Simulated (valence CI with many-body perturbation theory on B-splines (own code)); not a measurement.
E1 line list for At⁷⁸⁺

Method: configuration interaction combined with many-body perturbation theory (CI+MBPT): five valence electrons over a frozen Dirac-Fock core [He], a basis of 11 s, 11 p, 10 d, 8 f, 5 g, 2 h functions for each j, with the one-electron correlation potential Σ1, the two-electron term Σ2, the three-electron term Σ3, Breit, model QED; selected CI, second order for the rest, scaled by the run's own slope (own B-spline code, finite nucleus).

The last digits are not significant, and no measured levels were compared; by estimate large intervals hold to a few tenths of a per cent, small ones and those within an open d or f shell to about a per cent. Among the levels kept, up to 7900 cm⁻¹ of a level comes from second order outside the variational space, and about a tenth of that is noise between levels of different J, which matters for small intervals.

Lines 101 to 150 of 600 in falling wavelength, among levels below 152680 × 10³ cm⁻¹, chosen from the strongest by gf and those to the six lowest levels. Wavelengths and rates use the calculated energies. Electric multipoles are in the length gauge with retardation, E1 and E2 with the static RPA response of the core. Weak lines are less certain than strong ones. Lines between different terms over intervals too small for the method are left out, as are lines whose strength nearly cancels. The highest levels of a list are the least certain.

Levels are named by their leading jj configuration (3d3/2^4 stands for four electrons in 3d with j = 3/2), which in mixed levels can hold well under half, so a name can repeat and another be missing. Letters in brackets count levels of one name in rising energy.

```
λ vac (Å)                               Upper                               Lower   A (s⁻¹)  S (a.u.)
    13.54  (2s 2p1/2^2 2p3/2 3p3/2) J=5/2 [b]     (2s 2p1/2^2 2p3/2 3s) J=3/2 [b]  5.24e+12  3.85e-02
    13.53  (2s 2p1/2 2p3/2^2 3d3/2) J=5/2 [c]  (2s 2p1/2 2p3/2^2 3p1/2) J=3/2 [b]  2.97e+12  2.18e-02
    13.53  (2s 2p1/2 2p3/2^2 3d3/2) J=1/2 [b]  (2s 2p1/2 2p3/2^2 3p1/2) J=1/2 [b]  3.02e+12  7.39e-03
    13.52  (2s 2p1/2 2p3/2^2 3d3/2) J=7/2 [a]  (2s 2p1/2 2p3/2^2 3p1/2) J=5/2 [a]  3.63e+12  3.55e-02
    13.52          (2s^2 2p3/2^2 3d3/2) J=1/2          (2s^2 2p3/2^2 3p1/2) J=3/2  3.97e+12  9.68e-03
    13.52      (2s 2p1/2 2p3/2^2 3d3/2) J=9/2      (2s 2p1/2 2p3/2^2 3p1/2) J=7/2  3.93e+12  4.80e-02
    13.52  (2s 2p1/2 2p3/2^2 3d3/2) J=3/2 [a]  (2s 2p1/2 2p3/2^2 3p1/2) J=3/2 [a]  3.20e+12  1.56e-02
    13.51       (2p1/2^2 2p3/2^2 3p3/2) J=7/2          (2p1/2^2 2p3/2^2 3s) J=5/2  5.54e+12  5.40e-02
    13.51      (2s^2 2p1/2 2p3/2 3d3/2) J=7/2      (2s^2 2p1/2 2p3/2 3p1/2) J=5/2  3.96e+12  3.86e-02
    13.51  (2s 2p1/2 2p3/2^2 3p3/2) J=1/2 [b]     (2s 2p1/2 2p3/2^2 3s) J=1/2 [b]  2.24e+12  5.44e-03
    13.51       (2p1/2^2 2p3/2^2 3p3/2) J=5/2          (2p1/2^2 2p3/2^2 3s) J=5/2  2.90e+12  2.12e-02
    13.51  (2s 2p1/2 2p3/2^2 3d3/2) J=3/2 [d]  (2s 2p1/2 2p3/2^2 3p1/2) J=3/2 [b]  1.66e+12  8.05e-03
    13.50  (2s^2 2p1/2 2p3/2 3p3/2) J=1/2 [a]         (2s^2 2p1/2 2p3/2 3s) J=1/2  3.81e+12  9.26e-03
    13.50  (2s 2p1/2 2p3/2^2 3p3/2) J=5/2 [d]     (2s 2p1/2 2p3/2^2 3s) J=5/2 [c]  1.31e+12  9.54e-03
    13.50  (2s 2p1/2^2 2p3/2 3d3/2) J=1/2 [a]  (2s 2p1/2^2 2p3/2 3p1/2) J=3/2 [a]  4.13e+12  1.00e-02
    13.50  (2s 2p1/2 2p3/2^2 3d3/2) J=1/2 [a]  (2s 2p1/2 2p3/2^2 3p1/2) J=3/2 [a]  4.09e+12  9.92e-03
    13.50  (2s^2 2p1/2 2p3/2 3d3/2) J=3/2 [a]      (2s^2 2p1/2 2p3/2 3p1/2) J=1/2  2.21e+12  1.07e-02
    13.50  (2s 2p1/2 2p3/2^2 3p3/2) J=3/2 [d]     (2s 2p1/2 2p3/2^2 3s) J=3/2 [d]  1.56e+12  7.56e-03
    13.48  (2s 2p1/2 2p3/2^2 3p3/2) J=3/2 [b]     (2s 2p1/2 2p3/2^2 3s) J=5/2 [b]  4.11e+12  1.99e-02
    13.47  (2s 2p1/2 2p3/2^2 3d3/2) J=3/2 [d]  (2s 2p1/2 2p3/2^2 3p1/2) J=1/2 [b]  1.74e+12  8.40e-03
    13.47  (2s 2p1/2 2p3/2^2 3d3/2) J=5/2 [d]  (2s 2p1/2 2p3/2^2 3p1/2) J=3/2 [c]  3.53e+12  2.55e-02
    13.45  (2s 2p1/2 2p3/2^2 3d3/2) J=5/2 [a]  (2s 2p1/2 2p3/2^2 3p1/2) J=3/2 [a]  1.80e+12  1.30e-02
    13.45      (2s^2 2p1/2 2p3/2 3p3/2) J=7/2         (2s^2 2p1/2 2p3/2 3s) J=5/2  5.90e+12  5.66e-02
    13.44  (2s 2p1/2 2p3/2^2 3p3/2) J=7/2 [a]     (2s 2p1/2 2p3/2^2 3s) J=5/2 [a]  4.96e+12  4.76e-02
    13.44          (2s^2 2p3/2^2 3p3/2) J=7/2             (2s^2 2p3/2^2 3s) J=5/2  6.02e+12  5.76e-02
    13.43          (2s^2 2p3/2^2 3p3/2) J=5/2             (2s^2 2p3/2^2 3s) J=5/2  3.16e+12  2.26e-02
    13.43  (2s^2 2p1/2 2p3/2 3p3/2) J=3/2 [a]         (2s^2 2p1/2 2p3/2 3s) J=1/2  1.65e+12  7.88e-03
    13.42  (2s 2p1/2^2 2p3/2 3d3/2) J=1/2 [b]      (2s 2p1/2^2 2p3/2 3p1/2) J=1/2  3.56e+12  8.49e-03
    13.40  (2s 2p1/2 2p3/2^2 3p3/2) J=3/2 [d]     (2s 2p1/2 2p3/2^2 3s) J=3/2 [b]  9.27e+11  4.41e-03
    13.39  (2s^2 2p1/2 2p3/2 3p3/2) J=5/2 [a]     (2s^2 2p1/2 2p3/2 3s) J=3/2 [a]  5.92e+12  4.21e-02
    13.37  (2s^2 2p1/2 2p3/2 3d3/2) J=1/2 [a]      (2s^2 2p1/2 2p3/2 3p1/2) J=1/2  3.61e+12  8.52e-03
    13.36  (2s 2p1/2^2 2p3/2 3p3/2) J=5/2 [a]     (2s 2p1/2^2 2p3/2 3s) J=3/2 [a]  2.41e+12  1.70e-02
    13.36  (2s 2p1/2 2p3/2^2 3p3/2) J=5/2 [d]     (2s 2p1/2 2p3/2^2 3s) J=3/2 [c]  4.00e+12  2.83e-02
    13.36  (2s 2p1/2 2p3/2^2 3p3/2) J=3/2 [d]     (2s 2p1/2 2p3/2^2 3s) J=1/2 [b]  2.48e+12  1.17e-02
    13.35      (2s 2p1/2 2p3/2^2 3p3/2) J=9/2         (2s 2p1/2 2p3/2^2 3s) J=7/2  5.35e+12  6.28e-02
    13.33  (2s 2p1/2 2p3/2^2 3p3/2) J=3/2 [c]     (2s 2p1/2 2p3/2^2 3s) J=1/2 [a]  5.53e+12  2.59e-02
    13.33  (2s 2p1/2 2p3/2^2 3p3/2) J=5/2 [a]     (2s 2p1/2 2p3/2^2 3s) J=5/2 [a]  3.25e+12  2.28e-02
    13.33      (2s 2p1/2^2 2p3/2 3p3/2) J=7/2         (2s 2p1/2^2 2p3/2 3s) J=5/2  5.60e+12  5.24e-02
    13.33  (2s 2p1/2 2p3/2^2 3d3/2) J=7/2 [b]      (2s 2p1/2 2p3/2^2 3p1/2) J=7/2  2.24e+12  2.09e-02
    13.33  (2s 2p1/2 2p3/2^2 3p3/2) J=7/2 [b]         (2s 2p1/2 2p3/2^2 3s) J=7/2  3.33e+12  3.11e-02
    13.30  (2s 2p1/2 2p3/2^2 3p3/2) J=5/2 [e]     (2s 2p1/2 2p3/2^2 3s) J=5/2 [c]  1.04e+12  7.22e-03
    13.29  (2s 2p1/2^2 2p3/2 3p3/2) J=1/2 [a]     (2s 2p1/2^2 2p3/2 3s) J=3/2 [a]  5.11e+12  1.19e-02
    13.29  (2s 2p1/2 2p3/2^2 3p3/2) J=3/2 [e]     (2s 2p1/2 2p3/2^2 3s) J=3/2 [d]  1.42e+12  6.57e-03
    13.27  (2s 2p1/2 2p3/2^2 3p3/2) J=3/2 [a]     (2s 2p1/2 2p3/2^2 3s) J=3/2 [a]  2.89e+12  1.33e-02
    13.26          (2s^2 2p3/2^2 3d5/2) J=7/2     (2s 2p1/2 2p3/2^2 3s) J=5/2 [a]  1.01e+12  9.28e-03
    13.26  (2s^2 2p1/2 2p3/2 3d3/2) J=5/2 [b]      (2s^2 2p1/2 2p3/2 3p1/2) J=5/2  1.43e+12  9.87e-03
    13.25  (2s 2p1/2 2p3/2^2 3d3/2) J=5/2 [b]      (2s 2p1/2 2p3/2^2 3p1/2) J=7/2  1.05e+12  7.26e-03
    13.25      (2s^2 2p3/2^2 3p3/2) J=3/2 [b]             (2s^2 2p3/2^2 3s) J=1/2  5.44e+12  2.50e-02
    13.24  (2s 2p1/2 2p3/2^2 3d3/2) J=3/2 [e]  (2s 2p1/2 2p3/2^2 3p1/2) J=3/2 [c]  1.15e+12  5.26e-03
    13.22  (2s 2p1/2 2p3/2^2 3p3/2) J=5/2 [e]     (2s 2p1/2 2p3/2^2 3s) J=3/2 [d]  1.22e+12  8.34e-03
```

Time and hardware: the calculation behind this took 1.9 min of wall time on one thread of Arm Neoverse V2. The host was shared with other jobs.
